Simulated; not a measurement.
`C[CH](Cl)[ZnH]` → `C[CH2][Zn][Cl]`  (isomerisation)

Calculated with an electronic-structure code (gas phase, PBE0-D4/def2-TZVP geometries, no zero-point term in ΔE). CBS: MP2 limit from def2 TZ/QZ plus the TZ coupled-cluster correction, frozen cores. DFT in def2-TZVPP. B3LYP here is the variant with VWN-RPA as its local correlation; programs differ in this. Scalar relativity is left out up to krypton. One conformer a species, not always the lowest.

```csv
level,ΔE (eV)
PBE0-D4,-2.07
B3LYP-D4,-2.05
ωB97X-V,-2.07
PBE,-2.01
PBE0,-2.10
CCSD(T)/def2-TZVPP,-2.08
SCS-MP2/def2-QZVPP,-2.15
MP2/CBS(def2),-2.18
```

(1) What does CCSD(T)/CBS give? (Estimate.)

Largest T1 diagnostic among the species: 0.014.

## Answers

(1) The program gave: -2.14 eV. The listed levels differ from it by 0.07, 0.09, 0.07, 0.13, 0.04, 0.06, -0.01, -0.04 eV.

In def2-TZVPP, CCSD(T) changes the Hartree–Fock value by +0.22 eV (the triples alone add +0.05 eV) and MP2 changes it by +0.17 eV. From PBE to PBE0 (25 % exact exchange), in def2-TZVPP and without D4, ΔE moves by −0.09 eV. The D4 term adds +0.06 eV with B3LYP and +0.03 eV with PBE0; it sums over pairs of atoms, weighted by their polarisabilities, and B3LYP, whose exchange is more repulsive, gets the larger term.

CCSD(T)/CBS has its own doubt, a few kJ/mol, so smaller differences from it don't rank the levels.

Wall times of runs on species here (9 atoms): PBE0-D4/def2-TZVPP single point (2 runs), 2.5 to 3.2 s each; B3LYP-D4/def2-TZVPP single point (2 runs), 3.8 to 5.5 s each; PBE0-D4/def2-TZVP relaxation (2 runs), 12 to 26 s each; PBE0-D4/def2-TZVP vibrational analysis, 1.7 min. They ran on 4 threads of Arm Neoverse V1 or Arm Neoverse V2. The hosts were shared, and the program was a development build.
